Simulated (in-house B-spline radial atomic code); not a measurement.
Binding energies in Cm II (Cm+)

NIST's tabulated ground configuration is [Rn] 5f7 7s2; each binding energy is the energy of the ion with one electron taken from that subshell, relaxed, less that of the parent. All numbers are computed (Dirac-Kohn-Sham LDA VWN5, spherical fractional occupations; Fermi nucleus of rms radius 5.81532 fm) with a B-spline radial code for spherical atoms, not measured. Energies include first-order Breit, QED and recoil terms.

```tsv
subshell	X-ray name	binding energy (eV)	-ε (eV)	relaxation (eV)
1s	K	128342	128277.0	-826.4
2s	L1	24404.9	24364.7	-159.3
2p1/2	L2	23660	23566.6	-210.9
2p3/2	L3	18926.6	18832.5	-158.3
3s	M1	6264.3	6242.7	-47.4
3p1/2	M2	5897.6	5870.8	-51.9
3p3/2	M3	4798.3	4768.0	-43.4
3d3/2	M4	4217.3	4173.5	-53.0
3d5/2	M5	3999.1	3955.1	-50.2
4s	N1	1651.3	1637.3	-20.5
4p1/2	N2	1480.7	1466.0	-20.7
4p3/2	N3	1187.8	1172.1	-18.4
4d3/2	N4	915.5	898.3	-18.6
4d5/2	N5	862.3	845.0	-18.0
4f5/2	N6	503.4	484.1	-19.0
4f7/2	N7	489	469.7	-18.8
5s	O1	388.1	379.5	-10.2
5p1/2	O2	319	310.4	-9.9
5p3/2	O3	245.2	236.7	-9.1
5d3/2	O4	143.2	134.9	-8.5
5d5/2	O5	132.2	123.9	-8.3
6s	P1	69.68	63.67	-6.29
6p1/2	P2	48.82	43.10	-5.92
6p3/2	P3	36.37	31.03	-5.38
5f	-	21.38	14.59	-6.64
7s	-	13.8	10.75	-3.08
```

Relaxation = -ε minus the binding energy without Breit, QED and recoil terms. With a density functional, K lines can miss by some tenths of a per cent, more in light atoms. For a density functional the relaxation so defined is negative, because -ε of a Kohn-Sham level is smaller than the binding energy.

Emission lines follow as differences of binding energies, with λ = 12398.42 eV·Å / E:

```tsv
line	holes	energy (eV)	wavelength (Å)
K-L3	1s → 2p3/2	109415.2	0.11332
K-L2	1s → 2p1/2	104681.8	0.11844
K-M3	1s → 3p3/2	123543.5	0.10036
L3-M5	2p3/2 → 3d5/2	14927.5	0.83058
L2-M4	2p1/2 → 3d3/2	19442.7	0.63769
L1-M3	2s → 3p3/2	19606.6	0.63236
L3-M1	2p3/2 → 3s	12662.3	0.97916
L2-N4	2p1/2 → 4d3/2	22744.5	0.54512
M5-N7	3d5/2 → 4f7/2	3510.1	3.5322
M4-N6	3d3/2 → 4f5/2	3713.9	3.3384
```

What screening constant σ does Moseley's law, E = (3/4)·13.6057 eV·(Z - σ)², need for K-L3?

σ = -7.55.

Moseley's non-relativistic formula needs a falling, then negative, screening constant for heavy elements, because relativity binds the 1s electron more strongly than the formula allows.

What does it cost to remove both a 5d3/2 and a 6p3/2 electron?

192.19 eV, which is 12.6 eV more than the two single binding energies together.

What does it cost to remove both a 2p1/2 and a 4d3/2 electron?

24630 eV, which is 54.49 eV more than the two single binding energies together.

What does it cost to remove both a 4f7/2 and a 5d5/2 electron?

641.43 eV, which is 20.24 eV more than the two single binding energies together.

Time and hardware: 40 timed runs behind this needed 1.5 to 2.3 s of wall time each (median 1.9 s), on one thread (processor not recorded).
